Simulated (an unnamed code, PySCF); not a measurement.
Process, species as SMILES: [CH3][Ge]([CH3])([CH3])[NH2] + H+ -> [CH3][Ge]([CH3])([CH3])[NH3+]
Structures are relaxed separately at B3LYP-D3(BJ)/def2-TZVP in the unnamed code, one conformer each, not searched for the lowest. Frequencies are from the unnamed code or PySCF.

Wanted: proton affinity (0 K, with B3LYP-D3(BJ) harmonic zero-point energies), positive where the reaction releases energy, in eV. Valence correlation only, unless marked. Spin-orbit coupling is left out. The frozen core is the preceding noble-gas configuration, with the filled d and f shells of earlier blocks. No relativistic terms. Basis-set limits of correlation are two-point, X^-3; Hartree-Fock from the larger set.

CCSD(T)/CBS(cc-pVTZ,cc-pVQZ) (unnamed code) gives 9.89 eV.

Another calculation gave 9.96 eV. Which level was it?
A) r2SCANh/def2-TZVPD (unnamed code)
B) wB97M-V/def2-TZVPD (unnamed code)
C) SVWN5/def2-TZVPD (unnamed code)

A, r2SCANh/def2-TZVPD (unnamed code). The others give 9.64 (SVWN5), 9.82 (wB97M-V) eV.
